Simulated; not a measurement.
Isolated molecules relaxed with PBE0-D4/def2-TZVP; ΔE leaves out vibrations. CBS: MP2 limit from def2 TZ/QZ plus the TZ coupled-cluster correction, frozen cores. Functionals use def2-TZVPP. Each species was taken in one conformer, which may not be the lowest.

`C=CB(N)CF` → `BC(=C)NCF`  (isomerisation)

```
        level  ΔE (kcal/mol)
         PBE0           43.7
HF/def2-QZVPP           44.8
```

(1) What does CCSD(T)/CBS give? (Best estimate.)

Largest T1 diagnostic among the species: 0.012.

Results:

(1) Computed: +45.4 kcal/mol. The listed levels differ from it by -1.7, -0.6 kcal/mol.

From PBE to PBE0 (25 % exact exchange), in def2-TZVPP and without D4, ΔE moves by +1.1 kcal/mol.

CCSD(T)/CBS has its own doubt, a few kJ/mol and more with outer-core shells, so smaller differences from it don't rank the levels.

Wall-clock times of runs on species here: CCSD(T)/def2-TZVPP single point (2 runs), 5.8 to 6.3 min each. They ran on 4 threads of Arm Neoverse V1. Shared hosts; development build.
